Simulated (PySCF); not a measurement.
Someone meant to run MP2/STO-3G in PySCF on C8H9, doublet (typed; the unrestricted solution is spin-contaminated), at a GFN2-xTB geometry.

Here is a job for PySCF.
```python
from pyscf import gto, scf, mp

mol = gto.M(
    atom='''
C    -2.86940762    0.04230958    0.04061680
C    -1.49251200    0.02059238    0.02077269
C    -0.76964542   -1.10670664   -0.46122192
C     0.60065833   -1.11868845   -0.47556411
C     1.34045314   -0.02581735   -0.01768787
C     2.83523812   -0.03240613   -0.04110719
C     0.64717806    1.09259535    0.45923992
C    -0.72087053    1.12517956    0.48211883
H    -3.44548796   -0.79521068   -0.30925238
H    -3.40864576    0.89741059    0.40629066
H    -1.32637261   -1.96090267   -0.81821381
H     1.12443398   -1.98904985   -0.84687777
H     3.21858061   -1.01579588   -0.30197407
H     3.23522463    0.25477780    0.93086154
Hh     3.20460889    0.68682114   -0.77355242
H     1.21174650    1.94351087    0.81542914
H    -1.24064055    1.99608895    0.85428617
''',
    basis='sto-3g',
    spin=1,
    verbose=5,
)

mf = scf.UHF(mol)
mf.kernel()

pt = mp.MP2(mf)
pt.kernel()
print('E(MP2) = %.10f' % pt.e_tot)
```

Output, abridged:

```
Traceback (most recent call last):
  File "input.py", line 3, in <module>
  File "site-packages/pyscf/gto/mole.py", line 119, in M
  File "site-packages/pyscf/gto/mole.py", line 2558, in build
  File "site-packages/pyscf/gto/mole.py", line 394, in format_atom
  File "site-packages/pyscf/gto/mole.py", line 394, in <listcomp>
  File "site-packages/pyscf/gto/mole.py", line 373, in str2atm
  File "site-packages/pyscf/data/elements.py", line 1218, in _atom_symbol
RuntimeError: Unsupported atom symbol HH
```

Q: What went wrong, and how is it mended?

A: The element symbol of atom 15 was typed as Hh. The program stops before any SCF cycle: `RuntimeError: Unsupported atom symbol HH`. Mend: type H.
```diff
-Hh     3.20460889    0.68682114   -0.77355242
+H     3.20460889    0.68682114   -0.77355242
```
The mended run converges to -304.82139 Eh.
